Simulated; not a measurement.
Program: an electronic-structure code.

Input file:

```yaml
crystal:
  periodic: [false, false, false]
  atoms:
    - { symbol: Si, position_ang: [-2.440513, -0.596796, -1.359934] }
    - { symbol: C, position_ang: [-0.680326, -0.726824, -0.799406] }
    - { symbol: C, position_ang: [-0.236265, -0.309956, 0.387105] }
    - { symbol: C, position_ang: [1.212837, -0.387462, 0.861003] }
    - { symbol: Si, position_ang: [2.020107, 1.309719, 0.935769] }
    - { symbol: H, position_ang: [-2.986486, -1.906327, -1.606227] }
    - { symbol: H, position_ang: [-3.221951, 0.056771, -0.344747] }
    - { symbol: H, position_ang: [-2.523338, 0.160358, -2.581726] }
    - { symbol: H, position_ang: [0.047854, -1.173769, -1.484614] }
    - { symbol: H, position_ang: [-0.929819, 0.15148, 1.104427] }
    - { symbol: H, position_ang: [1.24369, -0.842853, 1.860057] }
    - { symbol: H, position_ang: [1.781467, -1.039074, 0.187542] }
    - { symbol: H, position_ang: [3.366401, 1.189404, 1.428756] }
    - { symbol: H, position_ang: [1.273708, 2.166183, 1.81725] }
    - { symbol: H, position_ang: [2.050835, 1.898145, -0.375855] }
magnetization:
  spin_polarized: true
basis:
  gaussian: { orbitals: STO-3G }
hamiltonian:
  xc: cam_b3lyp
  dispersion: d4
md:
  timestep: 2.0
  n_steps: 25
  ensemble: nvt_nose_hoover
  temperature: 100000.0
  initial_velocities: maxwell_boltzmann
  seed: 796345
  nose_hoover: { tau: 50.0, chain_length: 5 }
```

Command:

```bash
$ dft run input.yaml --threads 2 --pin off --max-ram 3072MiB --backend cpu --events-out ev --progress --plain --runs-dir out
```

Task: What happens when this is run, and what is wrong with the input?

Result: The starting temperature is far beyond what bonds survive. The program accepted the input, but its numbers aren't properties of this system. The calculation hadn't finished when its time ran out.

```
md step     0: t =     0.00 fs  T = 100000.0 K  F+E_penalty+E_count = -18804.87183065 eV  E_kin = 168.037999 eV  conserved = -18636.83383204 eV  (25 SCF iters)
[... lines left out ...]
Error: SIGTERM received: run cancelled behind 222 evaluations of the mean field
```

Cost: the CAM-B3LYP-D4/STO-3G dynamics run behind this (15 atoms in its input) was stopped at its time limit after 90 s of wall time on 2 threads of Arm Neoverse N1, with a peak memory of 0.21 GiB. The host was shared, so the time is rough. The program was a development build.
